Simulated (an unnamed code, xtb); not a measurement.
One start, two levels: TiF(OH)3, start shape: square pyramidal with the centre at the apex.

```xyz
8

Ti     0.2120     0.8841     0.5417
F     -0.1857     1.7531    -1.4719
O     -2.0888     0.6039     0.4163
H     -2.3886    -0.0315    -0.2525
O      0.0198    -1.3062     1.2859
H     -0.2799    -1.9416     0.6170
O      1.9066    -0.1210    -0.6857
H      2.8048     0.1594    -0.4504
```
Charge 0, spin multiplicity 1.

With GFN2-xTB (xtb) the first stationary point (minimum) lies 606.8 kJ/mol below the start; the intended bonds are there, in a shape that is tetrahedral; point group C3.

Task: What does PBE0/def2-TZVP, restricted in the unnamed code give from the same start?

Result: The same connectivity: the first stationary point (minimum) lies 951.9 kJ/mol below the start; the intended bonds are there, in a shape that is tetrahedral; point group C1.
Bond lengths (Å): Ti1–F2 1.769, Ti1–O3 1.789, Ti1–O5 1.789, Ti1–O7 1.793, O3–H4 0.958, O5–H6 0.958, O7–H8 0.958; angles (°): F2–Ti1–O3 109.3, F2–Ti1–O5 108.3, F2–Ti1–O7 110.4, O3–Ti1–O5 110.8, O3–Ti1–O7 108.6, O5–Ti1–O7 109.4, Ti1–O3–H4 133.5, Ti1–O5–H6 134.0, Ti1–O7–H8 130.3. PBE0: Another start of this set ends 2.47 kJ/mol lower at this level (tetrahedral; that end against this one: another conformation, F–Ti–O–H torsions 117° against 17/102/125°; C3). Bonds are judged by distance (1.2 times the sum of covalent radii, 1.32 for bridging hydrogen, 1.5 where pieces are held stiffly; atoms across a flat four-ring of two O, N, S or halogen bridges, and doubly bridged s-block atoms, are not joined).
